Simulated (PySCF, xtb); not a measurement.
Al(H)(Me)2(NH3) (C2H10AlN), SMILES N.[CH3][AlH][CH3] (of its parts, which are bonded in the computed structure), neutral, multiplicity 1.

Harmonic wavenumbers (cm⁻¹) from GFN2-xTB (xtb) at its own minimum, in rising order: 64, 74, 112, 117, 127, 147, 303, 333, 340, 393, 482, 493, 505, 609, 611, 670, 724, 1197, 1339, 1340, 1476, 1481, 1486, 1490, 1494, 1497, 1663, 2897, 2903, 2908, 2910, 2931, 2933, 3396, 3410, 3411.

What does B3LYP-D3(BJ)/def2-SVP in PySCF give at its own minimum? (An estimate is asked for; the answer gives what the named calculation found.)

101, 111, 115, 138, 149, 177, 394, 449, 490, 525, 553, 614, 681, 681, 733, 747, 779, 1213, 1217, 1221, 1429, 1437, 1437, 1442, 1623, 1624, 1831, 2994, 2995, 3070, 3071, 3076, 3077, 3453, 3569, 3571. Paired by order, the mean absolute difference is 94 cm⁻¹ and the zero-point energies are 69.0 and 72.6 kcal/mol.
